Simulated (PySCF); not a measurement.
# Nuclear quadrupole coupling in Cu(py)(OH)

Cu(py)(OH), C5H6CuNO (singlet state).
Geometry (PBE0-D3(BJ)/def2-SVP, Å), atoms numbered from 1 in this order:
```
atom  x, y, z in Å
Cu1    0.0420   -0.0509   -2.4557
N2    -0.0247   -0.0267   -0.5650
C3     0.9766    0.5101    0.1520
C4     0.9662    0.5463    1.5402
C5    -0.1229    0.0059    2.2198
C6    -1.1619   -0.5506    1.4775
C7    -1.0753   -0.5475    0.0914
H8     1.8113    0.9236   -0.4184
H9     1.8059    0.9943    2.0742
H10   -0.1615    0.0183    3.3114
H11   -2.0374   -0.9862    1.9623
H12   -1.8691   -0.9749   -0.5254
O13   -0.0002   -0.1136   -4.2291
H14    0.8316    0.2079   -4.5920
```

Field gradients from the PBE0/pcSseg-1 (pcSseg-2 on Cu) density (PySCF, non-relativistic), principal values in atomic units, ordered |Vxx| ≤ |Vyy| ≤ |Vzz|:

```csv
atom,Vxx,Vyy,Vzz
Cu1,0.3059,0.5873,-0.8932
N2,0.2795,0.4503,-0.7298
O13,-0.1932,-1.3093,1.5025
```

Problem. Find the asymmetry η = (Vxx − Vyy)/Vzz and the couplings χ = eQV/h (234.96 MHz × Q in barn × V in au), with Q(63Cu) = −0.22 b, Q(14N) = 0.02044 b, Q(17O) = −0.0256 b.

Solution. 
```csv
atom,environment,nucleus,η,χzz (MHz),χxx (MHz),χyy (MHz)
Cu1,copper bonded to N and O,63Cu,0.32,46.17,-15.81,-30.36
N2,nitrogen bonded to 2 C and Cu,14N,0.23,-3.505,1.342,2.163
O13,oxygen bonded to Cu and H,17O,0.74,-9.04,1.16,7.88
```

Problem. What is Vzz at Cu1 in SI units (1 au = 9.71736 × 10²¹ V/m²)?

Solution. -0.8932 au = -8.679 × 10²¹ V/m².

Problem. And the gradient at the other heavy atoms, for which no coupling is worked out here?

Solution. 
```tsv
atom	environment	Vzz (au)	η
C3	carbon bonded to C, N and H	0.318	0.75
C4	carbon bonded to 2 C and H	0.319	0.10
C5	carbon bonded to 2 C and H	0.396	0.10
C6	carbon bonded to 2 C and H	0.321	0.10
C7	carbon bonded to C, N and H	0.320	0.75
```

Were the hydrogens deuterons (Q(2H) = 0.00286 b), χzz would run from 197 kHz (H12 and H8) to 337 kHz (H14).

Isolated species at its PBE0-D3(BJ)/def2-SVP geometry, gas phase. The small basis limits the accuracy of the gradients. Field gradients at transition-metal nuclei can change strongly with the functional.

Run time: the PBE0/pcSseg-1 Cu:pcSseg-2 NMR shielding run behind this (14 atoms in its input) took 2.4 min (wall time) on one thread of Intel Xeon at 2.5 GHz, with a peak memory of 1.3 GiB. The host was shared, so the time is rough.
